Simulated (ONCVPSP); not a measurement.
# einsteinium: ONCV pseudisation with PBE, fully relativistic reference atom.

| Quantity | Value |
| --- | --- |
| Element | einsteinium (Es) |
| Generator | ONCVPSP 4.0.1 |
| Type | optimised norm-conserving Vanderbilt (ONCV) |
| Functional | PBE |
| Relativity | fully relativistic |
| Frozen core | [Xe] 4f14 5d10 |
| Valence charge | 21 |
| Reference configuration | 5f11 6s2 6p6 7s1.5 7p0.5 |
| Partial waves | 6s+7s: rc 2.00 bohr, ncon 4, nbas 8, qcut 5.6 1/bohr, 2 projectors; 6p+7p: rc 2.75 bohr, ncon 5, nbas 8, qcut 4.1 1/bohr, 2 projectors; d scattering state at 0.15 Ha: rc 2.45 bohr, ncon 3, nbas 6, qcut 3.6 1/bohr, 2 projectors, debl 1.4 Ha; 5f: rc 0.95 bohr, ncon 4, nbas 9, qcut 11.8 1/bohr, 2 projectors, debl 1.2 Ha |
| Local potential | polynomial inside 0.60 bohr (lpopt 5, dvloc0 0 Ha) |
| Core correction | polynomial model core, fcfact 0.2 |

Open shells are filled in proportion to 2j + 1.

In the d channel the program set the typed energies aside and used 0.050, 1.450 Ha (j = l + 1/2; the other j can differ).

All-electron outer shells of the reference configuration (PBE, scalar-relativistic, ld1.x):

```csv
shell,level (eV),outermost node (bohr),outermost maximum (bohr)
5d,-132.44,0.38,0.69
6s,-59.16,0.67,1.17
6p,-25.52,0.77,1.43
5f,-5.50,0.38,0.84
7s,-4.61,1.53,3.17
7p,-1.28,2.02,4.98
```

Estimate the cutoffs (Ha) at which the residual kinetic energy of the hardest occupied pseudo-wave falls to 1 and 0.1 mHa per electron.

163 Ha and 370 Ha.

What does a ghost test show?

Ghosts flagged at negative energy: s at -1323.7 eV, s at -164.1 eV, p3/2 at -805.1 eV, d5/2 at -374.3 eV, p1/2 at -701.4 eV and 1 more; GHOST(+) flagged for p3/2 at 21.9 eV. A true bound ghost makes a file unfit for plane-wave use.

Which valence shell sets the plane-wave cutoff?

5f: 163 Ha for 1 mHa per electron, against 12 Ha for 6s.

Tests: 5f11 6s2 6p6 7s2 7p0; 5f11 6s2 6p6 7s1 7p0; 5f11 6s2 6p6 7s0 7p0; 5f11 6s2 6p6 6d1 7s0 7p0. Which has the largest error in its energy relative to the reference configuration, and how large is it?

5f11 6s2 6p6 6d1 7s0 7p0, with -4.3 meV (all-electron minus pseudo) on +8.26 eV.

Cost: the ONCVPSP run behind this needed 11 s (wall time) on one thread (processor not recorded).
